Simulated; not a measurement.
Results of a calculation; reference values are marked as such.
Species: Tb V. Configuration: [Xe] 4f7.

Code: a radial shooting solver on a logarithmic mesh with Libxc functionals. Model: scalar-relativistic Kohn-Sham, BP86, spin-polarised, spherical densities, point nucleus; open shells are filled with parallel spins first (spin-orbit coupling, left out, can overturn this in heavy ions).

Energy parts (eV):
part                      energy
total                 -318583.86
kinetic                342939.52
electron-nucleus      -775377.81
Hartree                120822.21
exchange-correlation    -6967.78

Orbitals (lengths in bohr, moments of r in powers of bohr; r(90%) holds 90 % of the orbital's charge):
| orbital | occ. | eigenvalue (eV) | r(90%) | <r^4> |
|---|---|---|---|---|
| 1s up | 1 | -51921.83 | 0.0389 | 1.062e-06 |
| 1s down | 1 | -51921.83 | 0.0389 | 1.062e-06 |
| 2s up | 1 | -8651.353 | 0.142 | 0.0001681 |
| 2s down | 1 | -8651.290 | 0.142 | 0.0001681 |
| 2p up | 3 | -7692.881 | 0.132 | 0.0001262 |
| 2p down | 3 | -7692.837 | 0.132 | 0.0001261 |
| 3s up | 1 | -1963.196 | 0.351 | 0.006475 |
| 3s down | 1 | -1960.284 | 0.351 | 0.006450 |
| 3p up | 3 | -1667.657 | 0.356 | 0.006804 |
| 3p down | 3 | -1664.759 | 0.356 | 0.006772 |
| 3d up | 5 | -1282.276 | 0.337 | 0.005413 |
| 3d down | 5 | -1280.053 | 0.337 | 0.005375 |
| 4s up | 1 | -434.5606 | 0.775 | 0.1571 |
| 4s down | 1 | -428.0321 | 0.775 | 0.1574 |
| 4p up | 3 | -336.9280 | 0.830 | 0.2053 |
| 4p down | 3 | -330.4809 | 0.831 | 0.2062 |
| 4d up | 5 | -202.8826 | 0.926 | 0.3159 |
| 4d down | 5 | -196.5540 | 0.930 | 0.3211 |
| 4f up | 7 | -56.5960 | 1.29 | 1.284 |
| 4f down | 0 | -50.8412 | 1.35 | 1.576 |
| 5s up | 1 | -94.5010 | 1.80 | 4.589 |
| 5s down | 1 | -91.4905 | 1.83 | 4.882 |
| 5p up | 3 | -69.2856 | 2.07 | 7.944 |
| 5p down | 3 | -67.0599 | 2.11 | 8.550 |
| 5d up | 0 | -38.0329 | 2.80 | 26.05 |
| 5d down | 0 | -36.9367 | 2.86 | 28.59 |
| 6s up | 0 | -32.1803 | 3.95 | 105.8 |
| 6s down | 0 | -31.6541 | 4.01 | 111.8 |

The highest occupied level is 4f up at -56.596 eV. The density falls to 0.001 e/bohr^3 at r = 3.05 bohr. Summed over all electrons, <r^2> = 31.49 bohr^2, which gives a Langevin (diamagnetic) susceptibility term of -24.9 x 10^-6 cm^3/mol.

Time and hardware: the run behind this needed 0.32 s on one thread (processor not recorded).
